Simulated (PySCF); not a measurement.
Spin–orbit doublets of 2p levels

Species: C₆H₁₂AsP.
Bonds: C1–As2, As2–C3, As2–P4, P4–C5, C5–C6, C6–C7 (double), C7–C8, P4–C8. Hydrogens: H9, H10, H11 on C1; H12, H13, H14 on C3; H15, H16 on C5; H17 on C6; H18 on C7; H19, H20 on C8.

Method used: delta-SCF UKS SCAN, pcX-2 on the ionised atom, pcseg-1 elsewhere, spin-free X2C (PySCF). These are vertical core ionisation energies against the vacuum level, from separate self-consistent calculations with and without the core hole. 2p3/2 and 2p1/2 are the ΔSCF energy of one spin-free 2p hole plus the eigenvalues of a spin–orbit and ligand-field matrix of the shell. The splitting includes the ligand field, and 2p3/2 is the mean of two sublevels.

```
atom  mean of the 2p shell (eV)  splitting (eV)
  P4                    135.711           0.893
```

Problem. Where do the two lines of each doublet lie?

Solution. 2p3/2 = mean − splitting/3 and 2p1/2 = mean + 2 × splitting/3:

```json
{"atom": "P4", "environment": "three-coordinate phosphorus", "2p3/2 (eV)": "135.41", "2p1/2 (eV)": "136.31"}
```

Problem. What are the 1s binding energies of the same atoms?

Solution. P4 2148.97 eV.

Problem. Which Kα1 and Kα2 emission energies and wavelengths follow?

Solution. The photon carries the difference of the 1s-hole and 2p-hole states, both at the ground state's geometry; λ = 12398.42 eV Å/E.

| atom | Kα1 (eV) | Kα2 (eV) | λ(Kα1) (Å) | λ(Kα2) (Å) |
| --- | --- | --- | --- | --- |
| P4 | 2013.56 | 2012.66 | 6.1575 | 6.1602 |

Problem. And the 1s levels of the other atoms?

Solution. C1/C3 (methyl carbon) 290.05 eV; C6/C7 (alkene CH carbon) 290.09 eV; C5/C8 (sp3 carbon bound to phosphorus) 290.31 eV.

One atom of each set of topologically equivalent atoms was ionised and stands for the set; in this conformer not all members are related by symmetry, and their own values weren't computed. No level of arsenic is listed. The structure is a single PBE0-D3(BJ)/def2-SVP conformer in the gas phase; no vibrational or solvent corrections.

The PySCF run behind this (20 atoms in its input) took 2.1 min of wall time on one thread of Intel Xeon Platinum 8488C, with a peak memory of 0.66 GiB. The host was shared with other jobs.
